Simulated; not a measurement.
The uranium ion U3+, 89 electrons, occupied as [Rn] 5f3. Calculated with a radial shooting solver on a logarithmic mesh with Libxc functionals: scalar-relativistic Kohn-Sham, BLYP, spin-polarised, spherical densities, point nucleus; open shells are filled with parallel spins first (spin-orbit coupling, left out, can overturn this in heavy ions).

Unscreened Slater integrals over Kohn-Sham orbitals (cm^-1). They are taken over the spin-up orbitals.

integral    value
F0(5f,5f)  142180
F2(5f,5f)   70148
F4(5f,5f)   45424
F6(5f,5f)   33187
F0(5f,6p)  121390
F2(5f,6p)   56642
G2(5f,6p)   40931
G4(5f,6p)   29763
F0(5f,6s)  137280
G3(5f,6s)   46323
F0(5f,5d)  170110
F2(5f,5d)   78017
F4(5f,5d)   49408
G1(5f,5d)   90345
G3(5f,5d)   55558
G5(5f,5d)   39536
F0(6p,6p)  110920
F2(6p,6p)   60868
F0(6p,6s)  120640
G1(6p,6s)   75538
F0(6p,5d)  134970
F2(6p,5d)   45453
G1(6p,5d)   13671
G3(6p,5d)   13016
F0(6s,6s)  134920
F0(6s,5d)  158550
G2(6s,5d)   28003
F0(5d,5d)  223060
F2(5d,5d)  118280
F4(5d,5d)   80524

Derived for the open shells (J is the average intra-shell exchange parameter used in DFT+U). 5f: F4/F2 = 0.648, F6/F2 = 0.473, J = (286 F2 + 195 F4 + 250 F6)/6435 = 5783 cm^-1.

The run behind this took 0.4 s of wall time on one thread (processor not recorded).
